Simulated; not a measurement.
Reaction (isomerisation): `B[SiH2][SiH](C)F` → `C[SiH](F)B[SiH3]`

Computed with an electronic-structure code on PBE0-D4/def2-TZVP structures; ΔE is electronic, products minus reactants. CBS: MP2 limit from def2 TZ/QZ plus the TZ coupled-cluster correction, frozen cores. Functionals use def2-TZVPP. B3LYP here is the variant with VWN-RPA as its local correlation; programs differ in this. HSE06 is defined as in plane-wave codes. One conformer a species, not always the lowest.

| level | ΔE (kJ/mol) | difference from CCSD(T)/CBS |
| --- | --- | --- |
| PBE-D4 | 20.2 | 5.0 |
| BLYP-D4 | 17.2 | 2.0 |
| PBE0-D4 | 18.7 | 3.5 |
| r2SCANh-D4 | 17.8 | 2.6 |
| HSE06-D4 | 18.8 | 3.6 |
| BHLYP-D4 | 14.6 | -0.6 |
| PBE-QIDH | 17.0 | 1.8 |
| revPBE | 19.7 | 4.5 |
| B3LYP | 15.1 | -0.1 |
| HSE06 | 18.2 | 3.0 |
| BHLYP | 13.1 | -2.1 |
| CCSD/def2-SVP | 7.8 | -7.4 |
| CCSD(T)/def2-SVP | 8.5 | -6.7 |
| MP2/def2-TZVPP | 16.1 | 0.9 |
| HF/def2-QZVPP | 10.0 | -5.2 |
| HF/CBS(def2) | 10.0 | -5.2 |
| CCSD(T)/CBS | 15.2 | 0 |

Q: What do rigid-rotor, harmonic-oscillator terms from PBE0-D4/def2-TZVP frequencies (298.15 K, 1 bar) make of the CCSD(T)/CBS value? (Best estimate.)

A: the program gave: ΔZPE = -2.0 kJ/mol, ΔH = +13.0 kJ/mol, ΔS = 5 J/(mol·K), ΔG = +11.5 kJ/mol. Modes under 50 cm⁻¹ make the entropy rough.

Largest T1 diagnostic among the species: 0.013.

In def2-TZVPP, CCSD(T) changes the Hartree–Fock value by +4.3 kJ/mol (the triples alone add +1.4 kJ/mol) and MP2 changes it by +6.1 kJ/mol. At CCSD(T), def2-SVP lies −6.7 kJ/mol from the extrapolated value and def2-TZVPP −0.9 kJ/mol. Leaving LDA and LC-ωPBE aside and taking each functional with its dispersion term where it has one, the values, not all of them listed here, spread over 6.8 kJ/mol, from CAM-B3LYP-D4 to PBE-D4.

CCSD(T)/CBS has its own doubt, a few kJ/mol and more with outer-core shells, so smaller differences from it don't rank the levels.

Wall times of runs on species here (13 atoms): BLYP-D4/def2-TZVPP single point (2 runs), 1.8 to 2.3 s each; LC-wPBE/def2-TZVPP single point (2 runs), 2.1 to 2.9 s each; CAM-B3LYP-D4/def2-TZVPP single point (2 runs), 2.7 to 3.7 s each; CCSD(T)/def2-SVP single point (2 runs), 3.1 to 5.5 s each; PBE0-D4/def2-TZVP relaxation (2 runs), 43 s to 1.9 min each; PBE0-D4/def2-TZVP vibrational analysis (2 runs), 1.9 to 2.6 min each. They ran on 4 threads of AMD EPYC 7B13 (where recorded). Some hosts were shared, and the program was a development build.
